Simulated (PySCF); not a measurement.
Electric field gradients and quadrupole coupling constants

Compound: C2H13O2PSi3.
Structure used (GFN2-xTB), in Å, numbered top down from 1:
```
atom  x, y, z in Å
C1    -1.1203   -2.7264    1.0851
O2    -0.2012   -1.7266    0.7469
Si3   -0.2879   -0.6723   -0.4807
O4    -1.7625    0.0125   -0.5498
Si5   -2.8720    1.0630   -0.0075
Si6    1.3334    0.8227    0.1511
C7     3.0726    0.1609   -0.2973
P8     0.9912    2.8304   -0.8321
H9    -0.9582   -2.9986    2.1286
H10   -0.9698   -3.6049    0.4543
H11   -2.1438   -2.3699    0.9557
H12   -0.2825   -1.3427   -1.7877
H13   -3.4414    0.5065    1.2222
H14   -2.2049    2.3394    0.2360
H15   -3.8548    1.1106   -1.0858
H16    1.3905    1.1965    1.5846
H17    3.1382   -0.1043   -1.3503
H18    3.8392    0.9048   -0.0980
H19    3.3144   -0.7262    0.2801
H20    2.3133    3.0357   -1.1723
H21    0.6978    2.3058   -2.0799
```

Field gradients from the PBE0/pcSseg-1 density (PySCF, non-relativistic), principal values in atomic units, ordered |Vxx| ≤ |Vyy| ≤ |Vzz|:

```
atom      Vxx      Vyy     Vzz
  O2  -0.6200  -1.1016  1.7216
  O4  -0.4703  -0.5454  1.0157
```

Task: Find the asymmetry η = (Vxx − Vyy)/Vzz and the couplings χ = eQV/h (234.96 MHz × Q in barn × V in au), with Q(17O) = −0.0256 b.

Result: 
| atom | environment | nucleus | η | χzz (MHz) | χxx (MHz) | χyy (MHz) |
| --- | --- | --- | --- | --- | --- | --- |
| O2 | silyl ether oxygen | 17O | 0.28 | -10.36 | 3.73 | 6.63 |
| O4 | siloxane oxygen | 17O | 0.07 | -6.11 | 2.83 | 3.28 |

Task: What is Vzz at O2 in SI units (1 au = 9.71736 × 10²¹ V/m²)?

Result: 1.7216 au = 16.729 × 10²¹ V/m².

Task: And the gradient at the other heavy atoms, for which no coupling is worked out here?

Result: 
```json
{"atom": "C1", "environment": "methoxy carbon", "Vzz (au)": "0.426", "η": "0.03"}
{"atom": "Si3", "environment": "oxygen-bound silicon", "Vzz (au)": "-0.483", "η": "0.76"}
{"atom": "Si5", "environment": "oxygen-bound silicon", "Vzz (au)": "0.584", "η": "0.11"}
{"atom": "Si6", "environment": "SiH silicon", "Vzz (au)": "0.292", "η": "0.76"}
{"atom": "C7", "environment": "Si-methyl carbon", "Vzz (au)": "-0.018", "η": "0.27"}
{"atom": "P8", "environment": "three-coordinate phosphorus", "Vzz (au)": "-1.001", "η": "0.37"}
```

Were the hydrogens deuterons (Q(2H) = 0.00286 b), χzz would run from 102 kHz (H16) to 219 kHz (H19 and H18).

Geometry: GFN2-xTB, one conformer, isolated molecule. GFN2-xTB bond lengths can be off by several hundredths of an ångström, more for odd bonds, and the gradients follow them. The small basis limits the accuracy of the gradients.

These values come from a run that also computed NMR shieldings. Hardware: one thread of an Intel Xeon at 2.70 GHz (shared host). Cost: 80 s, 1.1 GiB resident at most.
